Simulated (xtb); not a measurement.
Br₂Ge, triplet, geometry from GFN2-xTB (the spin is typed, not shown lowest); xtb 6.7.1 with GFN2-xTB with ALPB(water).

Starting point, a job that works:

Here is a job for xtb.
```
$ xtb mol.xyz --gfn 2 --chrg 0 --uhf 2 --alpb water --json

# file mol.xyz
3

Ge     0.01662620     0.00626078     1.00353305
Br     1.08727208    -1.65040649    -0.46661885
Br    -1.10247318     1.64468236    -0.45089707
```

It converges to -10.10485 Eh.

Edit:
```diff
-Ge     0.01662620     0.00626078     1.00353305
+Ge    0,01662620    0.00626078    1.00353305
```

Q: Predict the outcome of the edited job.

A: A coordinate of atom 1 has a decimal comma. The run ends without an error and gives nearly the same energy, 8.1 µEh from the correct input's -10.10485 Eh.

Edit:
```diff
-$ xtb mol.xyz --gfn 2 --chrg 0 --uhf 2 --alpb water --json
+$ xtb mol.xyz --gfn 2 --chrg 1 --uhf 2 --alpb water --json
```

Q: What does the program do after this edit?

A: The charge was typed as 1. The run ends without an error, but with the wrong result: -9.75434 Eh against -10.10485 Eh for the correct input (219.9 kcal/mol). Signs: gap 3.46 eV in place of 1.98 eV; gradient norm 0.017 Eh/bohr in place of 0.002 Eh/bohr.

Edit:
```diff
 # file mol.xyz
-3
+4
```

Q: Predict the outcome of the edited job.

A: The first line of the XYZ file counts one atom too many. The program stops before any SCF cycle: `-1- Error: Atom number missmatch in xyz file`.

Edit:
```diff
-$ xtb mol.xyz --gfn 2 --chrg 0 --uhf 2 --alpb water --json
+$ xtb mol.xyz --gfn 2 --chrg 0 --uhf 2 --alpb water --iterations 3 --json
```

Q: What does the program do after this edit?

A: --iterations 3 is too few SCF cycles. The run doesn't converge: `-1- scf: Self consistent charge iterator did not converge`.

Edit:
```diff
-$ xtb mol.xyz --gfn 2 --chrg 0 --uhf 2 --alpb water --json
+$ xtb mol.xyz --gfn 2 --chrg 0 --uhf 2 --json
 # file mol.xyz
-3
+2
```

Q: What happens when this is run?

A: The first line of the XYZ file counts one atom too few, so the last Br is not read and the diatomic GeBr is computed, in the gas phase since `--alpb water` is dropped too. The run ends without an error, but with the wrong result: -6.02577 Eh against -10.10485 Eh for the correct input (4.08 Eh). Signs: gap 0.00 eV in place of 1.98 eV; gradient norm 0.028 Eh/bohr in place of 0.002 Eh/bohr.
